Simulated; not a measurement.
Reactions of ClGaGeH$_{4}$ (`[Cl][GaH][GeH3]`).

Gas-phase electronic energies from the program, PBE0-D4/def2-TZVP geometries. CBS: MP2 limit from def2 TZ/QZ plus the TZ coupled-cluster correction, frozen cores. This one scheme is used for every species. DFT in def2-TZVPP. Elements past krypton have def2 core potentials. For Ga, Ge, I, Se, Sn outer-core shells are correlated without core-valence functions, which leaves a few kJ/mol of doubt a bond. Scalar relativity is left out up to krypton. Each species was taken in one conformer, which may not be the lowest.

```
                                                                                                   reaction  CCSD(T)/CBS(def2) (kJ/mol)
                                                      `[Cl][GaH][GeH3]` + HCl → `[Cl][GeH3]` + `[Cl][GaH2]`                           ?
                            `[Cl][GaH][GeH3]` + `[SiH3][Se][GeH3]` → `[GeH3][Se][GeH3]` + `[SiH3][GaH][Cl]`                          25
                                  `[Cl][GaH][GeH3]` + `CO[SiH](C)Cl` → `CO[SiH](C)[GeH3]` + `[Cl][GaH][Cl]`                          25
                                          `[Cl][GaH][GeH3]` + `C[SiH2]F` → `C[SiH2][GaH][Cl]` + `[F][GeH3]`                           ?
                                     `[Cl][GaH][GeH3]` + `FC(Cl)(Cl)I` → `[F][Ga]([Cl])[GeH3]` + `ClC(Cl)I`                        -186
                                                         `[Cl][GaH][GeH3]` + CH₃SH → `C[S][GaH][Cl]` + GeH₄                         -57
                                            `[Cl][GaH][GeH3]` + `FCCCl` → `F[CH]([GeH3])CCl` + `[Cl][GaH2]`                          73
                                               `[Cl][GaH][GeH3]` + `N=C=S` → `S=C=[N][GeH3]` + `[Cl][GaH2]`                          -7
                        `[Cl][GaH][GeH3]` + `[F][SnH]([SH])[Cl]` → `[SH][GaH][Cl]` + `[F][SnH]([Cl])[GeH3]`                         -45
`[Cl][GaH][GeH3]` + `[SiH3][GeH2][SiH2][GeH2][SiH3]` → `[SiH3][GeH2][SiH2][GeH2][GeH3]` + `[SiH3][GaH][Cl]`                           ?
```

**Question.** Fill in the missing values. (Estimate.)

**Answer.** The calculation gave: `[Cl][GaH][GeH3]` + HCl → `[Cl][GeH3]` + `[Cl][GaH2]`: -24.9 kJ/mol; `[Cl][GaH][GeH3]` + `C[SiH2]F` → `C[SiH2][GaH][Cl]` + `[F][GeH3]`: +110.8 kJ/mol; `[Cl][GaH][GeH3]` + `[SiH3][GeH2][SiH2][GeH2][SiH3]` → `[SiH3][GeH2][SiH2][GeH2][GeH3]` + `[SiH3][GaH][Cl]`: +4.7 kJ/mol.

Largest T1 diagnostic: 0.019, for `N=C=S`.

Wall times of runs on species here (2 to 17 atoms): PBE0-D4/def2-TZVPP single point (28 runs), 0.2 to 6.5 s each on 2 to 8 threads, plus one NVIDIA H100 GPU for 2 of the runs; CCSD(T)/def2-TZVPP single point (28 runs), 0.25 s to 6.4 min each on 2 to 8 threads, plus one NVIDIA H100 GPU for 9 of the runs; PBE0-D4/def2-TZVP relaxation (28 runs), 0.65 s to 2.1 min each on 2 to 8 threads, plus one NVIDIA H100 GPU for 3 of the runs; PBE0-D4/def2-TZVP vibrational analysis (24 runs), 1.5 s to 4.2 min each on 2 to 8 threads. They ran on various AMD EPYC, Arm Neoverse and Intel Xeon processors (where recorded). Some hosts and some GPUs were shared, and the program was a development build.
